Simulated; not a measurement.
All-electron atom: Pm IV in [Xe] 4f4 (the NIST ground configuration).

All-electron calculation, Dirac Kohn-Sham, PBE, spin-unpolarised, spherical densities, finite nucleus; open shells fill j = l - 1/2 first; Fermi nuclear charge, rms radius 4.962 fm. Program: a radial shooting solver on a logarithmic mesh with Libxc functionals.

Energy parts (eV):
part                      energy
total                 -272797.09
kinetic                294959.58
electron-nucleus      -665691.55
Hartree                104158.75
exchange-correlation    -6223.87

Orbitals (lengths in bohr, moments of r in powers of bohr; <r^-3> diverges for s and p1/2; r(90%) holds 90 % of the orbital's charge):
| orbital | occ. | eigenvalue (eV) | <r^2> | r(90%) | <r^-3> |
|---|---|---|---|---|---|
| 1s1/2 | 2 | -45004.69 | 0.0007317 | 0.0419 | - |
| 2s1/2 | 2 | -7339.769 | 0.01150 | 0.153 | - |
| 2p1/2 | 2 | -6952.427 | 0.008391 | 0.136 | - |
| 2p3/2 | 4 | -6392.248 | 0.009638 | 0.144 | 8409 |
| 3s1/2 | 2 | -1625.284 | 0.07746 | 0.382 | - |
| 3p1/2 | 2 | -1459.166 | 0.07256 | 0.375 | - |
| 3p3/2 | 4 | -1346.541 | 0.07984 | 0.393 | 1742 |
| 3d3/2 | 4 | -1057.746 | 0.06449 | 0.366 | 289.2 |
| 3d5/2 | 6 | -1033.345 | 0.06654 | 0.371 | 260.2 |
| 4s1/2 | 2 | -347.9643 | 0.3957 | 0.850 | - |
| 4p1/2 | 2 | -284.6941 | 0.4192 | 0.883 | - |
| 4p3/2 | 4 | -260.0045 | 0.4589 | 0.924 | 382.9 |
| 4d3/2 | 4 | -155.8522 | 0.5353 | 1.02 | 53.47 |
| 4d5/2 | 6 | -151.4424 | 0.5510 | 1.04 | 47.54 |
| 4f5/2 | 4 | -31.7996 | 1.122 | 1.59 | 6.247 |
| 4f7/2 | 0 | -31.2715 | 1.147 | 1.61 | 6.056 |
| 5s1/2 | 2 | -69.1372 | 2.219 | 2.02 | - |
| 5p1/2 | 2 | -51.5305 | 2.747 | 2.26 | - |
| 5p3/2 | 4 | -47.8865 | 3.026 | 2.38 | 56.16 |

The highest occupied level is 4f5/2 at -31.800 eV. The density falls to 0.001 e/bohr^3 at r = 3.35 bohr. Summed over all electrons, <r^2> = 36.79 bohr^2, which gives a Langevin (diamagnetic) susceptibility term of -29.1 x 10^-6 cm^3/mol. The electron density at the nucleus is 4.927e+05 e/bohr^3. For comparison, the ionisation energy in NIST's Atomic Spectra Database is 41.2 eV (semi-empirical). In exact Kohn-Sham theory the highest level is minus the ionisation energy, but local and semilocal functionals leave it too shallow, through self-interaction and a potential that decays too fast; potentials with the right tail come closer.

Beside tabulated values, note that spin-unpolarised runs miss the spin-polarisation part of the exchange energy of open shells.

Cost: the calculation behind this needed 0.1 s of wall time on one thread (processor not recorded).
